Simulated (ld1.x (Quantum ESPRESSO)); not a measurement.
**Logarithmic derivatives: europium, PAW**

- Element: europium (Eu)
- Generator: ld1.x (Quantum ESPRESSO) 7.5
- Type: PAW
- Functional: LDA (PZ)
- Relativity: scalar-relativistic
- Frozen core: [Kr] 4d10
- Valence charge: 17
- Reference configuration: 4f7 5s2 5p6 5d0 6s2 6p0
- Partial waves: 5s (bound): rcut 2.00, rcutus 2.30 bohr; 6s (bound): rcut 2.00, rcutus 2.30 bohr; 5p (bound): rcut 2.15, rcutus 2.50 bohr; 6p (bound, empty): rcut 2.15, rcutus 2.50 bohr; 5d (bound, empty): rcut 2.85, rcutus 3.60 bohr; 5d channel at 1.65 Ry: rcut 2.85, rcutus 3.60 bohr; 4f (bound): rcut 1.15, rcutus 1.25 bohr; 4f channel at 3.2 Ry: rcut 1.15, rcutus 1.25 bohr
- Local potential: all-electron potential smoothed inside 1.70 bohr (lloc = -1)
- Core correction: a·sin(br)/r model core inside 0.70 bohr
- Augmentation charge: BESSEL, radius 1.20 bohr

The phase is arctan(r·u′/u) with u = r·R(r), unwrapped; energies in Ry, scanned from -5 to 5 Ry. A pole is an energy at which the radial function vanishes at the test radius. The pseudo phase is shifted by a multiple of π to meet the all-electron one at the reference energy, and phase errors are pseudo minus all-electron; the curves can meet again beyond the range given. Levels narrower than the energy grid can be missing from the lists of poles. n/a: not evaluated, since a narrow level or a reset projector energy made the automatic matching unsafe.

```csv
channel,radius (bohr),reference energy (Ry),"poles, all-electron","poles, pseudo",unbroken range about the reference energy with phases within 0.05 rad,phase error 1 Ry above the reference energy (rad)
s,3.91,-0.28,"0.64, 4.71","0.64, 4.56, 4.89",n/a,n/a
p,3.91,-0.09,"-1.73, 1.41","-1.73, 1.40",below 2.7,-0.001
d,3.91,-0.13,"0.16, 2.90","0.16, 2.80",below 3.4,-0.007
f,3.91,-0.21,"-0.20, 1.96","-0.20, 1.96",the whole range,+0.000
```

The ghost test of this file was not conclusive. Its overlap operator is not positive definite in a basis up to 400 Ry (lowest eigenvalue p -0.09), so the file is unfit for use: the generalised eigenproblem breaks down once the basis is large enough, and its test numbers describe a broken file.

Phases in the s channel:

```csv
E (Ry),all-electron,pseudo
-5.00,1.450,1.450
-4.48,1.442,1.442
-3.96,1.432,1.432
-3.44,1.415,1.415
-2.92,-1.734,-1.734
-2.40,-1.758,-1.758
-1.88,-1.792,-1.792
-1.36,-1.855,-1.855
-0.84,-2.022,-2.022
-0.32,-3.250,-3.251
0.20,-4.541,-4.541
0.72,-4.731,-4.731
1.24,-4.838,-4.838
1.76,-4.987,-4.986
2.28,-5.606,-5.591
2.80,-7.390,-7.381
3.32,-7.684,-7.681
3.84,-7.777,-7.776
4.36,-7.828,-7.830
4.88,-7.866,-10.994
```

Timing: the calculation behind this needed 2.8 s of wall time on one thread (processor not recorded).
